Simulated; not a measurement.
All-electron atom: I V in [Kr] 4d10 5s2 4f1 (not the ground configuration).

Calculated with a radial shooting solver on a logarithmic mesh with Libxc functionals: scalar-relativistic Kohn-Sham, r2SCAN, spin-polarised, spherical densities, finite nucleus; open shells are filled with parallel spins first (spin-orbit coupling, left out, can overturn this in heavy ions); meta-GGA in the generalised Kohn-Sham scheme; Fermi nuclear charge, rms radius 4.75 fm.

Energy parts (eV):
part                       energy
total                 -193544.355
kinetic                203159.719
electron-nucleus      -466109.790
Hartree                 74309.969
exchange-correlation    -4904.253

Orbitals (lengths in bohr, moments of r in powers of bohr; <r^-3> diverges for s and p1/2):
orbital,occ.,eigenvalue (eV),<r^2>,<1/r>,<r^-3>,<r>
1s up,1,-33088.01,0.001005,56.83,-,0.02723
1s down,1,-33088.01,0.001005,56.83,-,0.02723
2s up,1,-5167.654,0.01618,13.04,-,0.1171
2s down,1,-5167.668,0.01618,13.04,-,0.1171
2p up,3,-4639.815,0.01283,12.46,5774,0.1025
2p down,3,-4639.827,0.01283,12.46,5774,0.1025
3s up,1,-1085.350,0.1122,4.684,-,0.3134
3s down,1,-1085.287,0.1122,4.684,-,0.3133
3p up,3,-913.1508,0.1126,4.446,1108,0.3116
3p down,3,-913.0876,0.1126,4.447,1109,0.3116
3d up,5,-655.7103,0.09848,4.200,152.0,0.2885
3d down,5,-655.6630,0.09846,4.201,152.0,0.2885
4s up,1,-229.2647,0.6200,1.878,-,0.7412
4s down,1,-228.9549,0.6196,1.879,-,0.7409
4p up,3,-175.0542,0.7146,1.722,212.9,0.7924
4p down,3,-174.7064,0.7138,1.723,213.2,0.7919
4d up,5,-95.6022,0.9765,1.445,22.36,0.9151
4d down,5,-95.1497,0.9730,1.448,22.45,0.9134
4f up,1,-22.8026,5.216,0.6647,0.9372,2.036
4f down,0,-20.5045,3.473,0.7739,1.273,1.681
5s up,1,-57.5599,3.599,0.7285,-,1.795
5s down,1,-57.0143,3.593,0.7290,-,1.793
5p up,0,-44.5625,4.696,0.6308,30.89,2.048
5p down,0,-43.6048,4.495,0.6434,32.33,2.007
5d up,0,-27.6696,8.263,0.4719,2.560,2.711
5d down,0,-24.3326,6.584,0.5349,3.501,2.424
5f up,0,-13.2379,25.50,0.3404,0.4063,4.633
6s up,0,-24.5724,14.80,0.3576,-,3.652

The highest occupied level is 4f up at -22.803 eV. The configuration is held as typed, so some empty levels lie below it. The density falls to 0.001 e/bohr^3 at r = 3.54 bohr.

The run behind this took 0.3 s (wall time) on one thread (processor not recorded).
